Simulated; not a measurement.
Born–Oppenheimer molecular dynamics of BFH6N2 (10 atoms, charge 0, multiplicity 1). It starts at the highest image of a converged band. Of that band: The profile has 2 maxima (images 1, 3) with wells between them (image 2): this band takes more than one step, which may be the mechanism or a detour left from its start path. Neighbouring images differ by up to 2.0 eV, so the band resolves the path poorly. A vibrational analysis at the climbing image gives one clearly imaginary mode, 1625i cm⁻¹: a first-order saddle point.

Theory: RKS B3LYP-D4/6-31G* in the program.

```json
{"ensemble": "NVE (velocity Verlet)", "time step": "0.5 fs", "steps asked": "200", "starting velocities drawn for": "100 K", "seed": "11352"}
```

First frame:

```xyz
10
Properties=species:S:1:pos:R:3
B -0.157 0.370 0.024
H -0.379 -0.212 1.405
F 1.073 -0.085 -0.339
N -1.274 0.118 -0.862
H -1.285 -0.812 -1.266
H -2.202 0.342 -0.523
N -0.132 1.815 0.666
H -0.844 2.475 0.359
H 0.788 2.246 0.706
H -0.336 0.851 1.503
```

(1) How far do the bonds stretch over the last three quarters of this one trajectory? (Pairs bonded in most of those frames.)

Results:

(1) 
```csv
bond,mean (Å),spread (Å),shortest,longest
B1–F3,1.360,0.024,1.31,1.40
B1–N4,1.428,0.032,1.37,1.49
B1–N7,1.449,0.061,1.33,1.55
H2–H10,0.745,0.025,0.71,0.78
N4–H5,1.011,0.007,1.00,1.03
N4–H6,1.011,0.010,0.99,1.03
N7–H8,1.018,0.019,0.98,1.05
N7–H9,1.017,0.021,0.98,1.05
```

Mean temperature of the second half: 1849 K. The conserved energy stayed within 0.17 meV per atom of its start (net change 0.013 meV per atom), so the integration is sound. The kinetic energy rose, since the run started high on the potential surface and went downhill. It ends in pieces (BFH4N2 + H2), so much of that is their flight and rotation, not heat. A run of 0.1 ps of so small a system gives no equilibrium averages. The orbitals stay closed-shell, which can raise the energy where a bond breaks towards radicals; this wasn't checked here.

The run took 4 min on 2 threads of Arm Neoverse V1 (shared host), peak memory 0.14 GiB.
